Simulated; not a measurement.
PBE exchange is replaced step by step with exact exchange (0 % is PBE, 25 % PBE0; no dispersion term), basis def2-TZVP. System: the cluster Zr₂C₂. Charge 0, multiplicity 1. Geometry: PBE0-D4/def2-TZVP, each spin state at its own.

Geometry of the singlet:

Cartesian coordinates in Å:
```
Zr 0.168 0.509 1.728
Zr 0.894 -1.023 -0.121
C -0.581 0.545 -0.225
C -0.481 -0.031 -1.382
```

In the def2 sets Zr takes a core potential; there is no spin–orbit coupling. Another isomer (singlet) lies 0.06 eV lower at PBE-D4/def2-TZVP.

| exact exchange (%) | HOMO (eV) | LUMO (eV) | gap (eV) | triplet − singlet (kJ/mol) | quintet − singlet (kJ/mol) |
| --- | --- | --- | --- | --- | --- |
| 5 | -4.13 | -3.13 | 0.99 | 13.6 | 43.1 |
| 10 | -4.27 | -2.92 | 1.35 | 13.9 | 40.8 |
| 15 | -4.42 | -2.70 | 1.71 | 14.2 | 38.3 |
| 25 | -4.71 | -2.28 | 2.43 | 14.6 | 33.0 |
| 35 | -4.99 | -1.91 | 3.08 | 13.8 | 27.1 |
| 50 | -5.40 | -1.57 | 3.84 | 8.8 | 16.7 |

Problem. Fit a straight line to the column «quintet − singlet (kJ/mol)» against the share of exact exchange and predict its value at 0 %.

Solution. With x = exact exchange (%) and y = quintet − singlet (kJ/mol): mean x = 23.33, mean y = 33.17; Σ(x − x̄)(y − ȳ) = -836.8, Σ(x − x̄)² = 1433; slope b = -0.5839, intercept a = ȳ − b·x̄ = 46.79. The residuals of the fitted rows reach 0.9. At x = 0 the line gives 46.79 + (-0.5839 × 0) = 46.8; the run gave 45.4, 1.4 less than the line.

Timing: 21 timed runs behind this (inputs of 4 atoms) needed 1.6 to 13 s of wall time each (median 8.5 s), on 4 threads of Arm Neoverse V1. Of these: PBE-D4/def2-TZVP single point (3 runs), 1.6 to 7.5 s each; PBE0-D4/def2-TZVP single point (3 runs), 2 to 11 s each. Launch command: `dft run in.yaml --threads 4 --pin off --events-out ev --progress --plain --max-ram 3916MiB`. This isn't a like-for-like benchmark. The hosts were shared, and the program was a development build.
